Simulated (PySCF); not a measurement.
Gas-phase XPS of `CC(C)(C)[Se][SiH3]`, computed

C₄H₁₂SeSi.
Numbering: `[CH3:1][C:2]([CH3:3])([CH3:4])[Se:5][SiH3:6]`

The calculation used PySCF 2.14.0, delta-SCF UKS SCAN, pcX-2 on the ionised atom, pcseg-1 elsewhere, spin-free X2C. These are vertical core ionisation energies against the vacuum level, from separate self-consistent calculations with and without the core hole.

Q: List the computed XPS lines with their assignment.

A: 
```json
{"atom(s)": "C1/C3/C4", "environment": "methyl carbon", "level": "C 1s", "binding energy (eV)": "290.60", "2p1/2 (eV)": "–", "above the level's lowest (eV)": "0.00", "count": "3"}
{"atom(s)": "C2", "environment": "sp3 carbon bound to selenium", "level": "C 1s", "binding energy (eV)": "291.09", "2p1/2 (eV)": "–", "above the level's lowest (eV)": "+0.49", "count": "1"}
{"atom(s)": "Si6", "environment": "SiH3 silicon", "level": "Si 2p3/2", "binding energy (eV)": "106.78", "2p1/2 (eV)": "107.40", "above the level's lowest (eV)": "0.00", "count": "1"}
{"atom(s)": "Si6", "environment": "SiH3 silicon", "level": "Si 1s", "binding energy (eV)": "1846.58", "2p1/2 (eV)": "–", "above the level's lowest (eV)": "0.00", "count": "1"}
```

The listed C 1s values span 0.49 eV, from C1/C3/C4 (bonded to C and 3 H) to C2 (bonded to 3 C and Se). Summing the Pauling electronegativity differences to the bonded atoms, each weighted by its formal bond order, gives -1.05 for the lowest site and 0.00 for the highest.

Q: Which effective nuclear charge Zeff reproduces each element's mean 1s value in the hydrogen-like formula E = 13.606 eV × Zeff²?

A: C (Z = 6): mean 290.7 eV, Zeff = 4.62, Z − Zeff = 1.38; Si (Z = 14): mean 1846.6 eV, Zeff = 11.65, Z − Zeff = 2.35. Means run over the listed sites, weighted by atom count.

Q: Express the binding energy of Si 1s of Si6 in atomic units and per mole.

A: 1846.58 eV = 67.8606 Eh = 178168 kJ/mol.

One atom of each set of topologically equivalent atoms was ionised and stands for the set; in this conformer not all members are related by symmetry, and their own values weren't computed. Spin–orbit coupling isn't in the SCF: each 2p doublet comes from a relaxed spin-free hole plus a matrix of the shell (mean-field spin–orbit coupling and the ground-state 2p splitting), with 2p3/2 averaged over its two sublevels. 2p1/2 minus 2p3/2 (ligand field included): Si 0.62 eV. No level of selenium is listed. Geometry: PBE0-D3(BJ)/def2-SVP; no solvent, vibrations or thermal averaging.

The run took 35 s on an Arm Neoverse V2 with one thread, shared host, and the process peaked at 0.83 GiB of memory.

Shape of the structure used: `[CH3:1][C:2]([CH3:3])([CH3:4])[Se:5][SiH3:6]`: C1–C2–Se5–Si6 -54°.
